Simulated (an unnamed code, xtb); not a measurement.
One start, two levels: [H6NSi2]− (intended: bonds 6 H–Si, 2 N–Si), torsions set: Si1-N2-Si3-H7 = 90 deg, H4-Si1-N2-Si3 = 90 deg.

```xyz
9

Si    -0.5467     1.2887    -0.6625
N     -0.6420    -0.2635    -0.0631
Si     0.3614    -1.3619     0.6885
H     -0.1335     1.2197    -2.0961
H     -1.8117     2.1024    -0.6799
H      0.4231     2.2596    -0.0529
H      0.4125    -1.3340     2.1912
H      1.7643    -1.0844     0.2626
H      0.1724    -2.8264     0.4123
```
Charge -1, spin multiplicity 1.

With GFN2-xTB as run in xtb the first stationary point (minimum) lies 15.98 kJ/mol below the start; the intended bonds are there; point group C2.

**Question.** What does PBE0/def2-TZVPD, restricted as run in the unnamed code give from the same start?

**Answer.** The same connectivity: the first stationary point (first-order saddle, 80i cm⁻¹; C1) lies 15.80 kJ/mol below the start; after following the imaginary mode down by a further 1.70 kJ/mol, the intended bonds are there; point group Cs (very nearly C2v: the two silyl groups have the same lengths and angles).
Bond lengths (Å): Si1–N2 1.643, Si1–H4 1.521, Si1–H5 1.513, Si1–H6 1.521, N2–Si3 1.643, Si3–H7 1.513, Si3–H8 1.521, Si3–H9 1.521; angles (°): N2–Si1–H4 117.3, N2–Si1–H5 113.3, N2–Si1–H6 117.3, H4–Si1–H5 102.4, H4–Si1–H6 101.9, H5–Si1–H6 102.5, Si1–N2–Si3 141.8, N2–Si3–H7 113.3, N2–Si3–H8 117.3, N2–Si3–H9 117.3, H7–Si3–H8 102.5, H7–Si3–H9 102.5, H8–Si3–H9 101.9.  Bonds are judged by distance (1.2 times the sum of covalent radii, 1.32 for bridging hydrogen, 1.5 where pieces are held stiffly; atoms across a flat four-ring of two O, N, S or halogen bridges, and doubly bridged s-block atoms, are not joined).
